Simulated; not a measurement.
A structure relaxed at PBE-D4/def2-SVP, charge 0, doublet:

```xyz
37

Ag   -0.6284   -0.4660    0.0330
C    -2.8682    0.1170   -2.0468
C    -3.4891    0.8229    0.1721
C    -1.8982    2.1381   -1.0953
C    -0.5290    2.1716   -1.7827
C     0.9531    2.3722    0.1489
C     1.6621    1.1003   -1.7719
C     1.5027   -1.5246    1.9542
C     2.5420   -1.7419    2.9241
C     3.1309   -2.9872    3.0804
C     2.7252   -4.0946    2.2730
C     1.7336   -3.9493    1.3140
C     1.0869   -2.6859    1.1021
N    -2.4027    0.7779   -0.8182
N     0.5214    1.5510   -0.9815
O     0.9370   -0.3899    1.8013
O     0.1869   -2.5336    0.2013
H    -3.7169    0.6757   -2.5148
H    -3.2038   -0.9106   -1.8131
H    -2.0461    0.0430   -2.7827
H    -4.3597    1.4217   -0.1947
H    -3.1202    1.2714    1.1142
H    -3.8375   -0.2043    0.3908
H    -1.8359    2.6717   -0.1254
H    -2.6324    2.7043   -1.7214
H    -0.2957    3.2390   -2.0363
H    -0.5844    1.6344   -2.7524
H     1.5117    3.2839   -0.1846
H     1.5867    1.7653    0.8238
H     0.0804    2.7001    0.7463
H     2.2257    1.9476   -2.2408
H     2.3593    0.5384   -1.1197
H     1.3233    0.4168   -2.5759
H     2.8395   -0.8799    3.5419
H     3.9200   -3.1310    3.8357
H     3.2084   -5.0736    2.4186
H     1.4113   -4.7918    0.6824
```

(1) Give its formula, name or SMILES.

(2) Summarise the bond lengths by kind (pairs closer than 1.2 times the sum of covalent radii, bridged metal pairs left out).

Results:

(1) Ag(tmeda)(cat) (C₁₂H₂₀AgN₂O₂).

(2) 7 × C–C 1.39 to 1.53 Å; 6 × C–N 1.46 to 1.48 Å; 2 × C–O 1.28 Å; 2 × Ag–N 2.33 to 2.53 Å; 2 × Ag–O 2.23 to 2.36 Å; 20 × C–H 1.10 to 1.12 Å. The metal has 4 neighbours: N 2.33 Å, N 2.53 Å, O 2.36 Å, O 2.23 Å.

In the def2 sets Ag takes a core potential; there is no spin–orbit coupling.

The PBE-D4/def2-SVP relaxation behind this (37 atoms in its input) took 5.7 min on one NVIDIA H100 GPU, with 2 threads of AMD EPYC 7R13. The command was `dft run in.yaml --threads 2 --pin off --events-out ev --progress --plain --max-ram 32768MiB --backend cuda --devices 0, --max-vram 18GiB`. The host and GPU were shared with other jobs. The program was a development build.
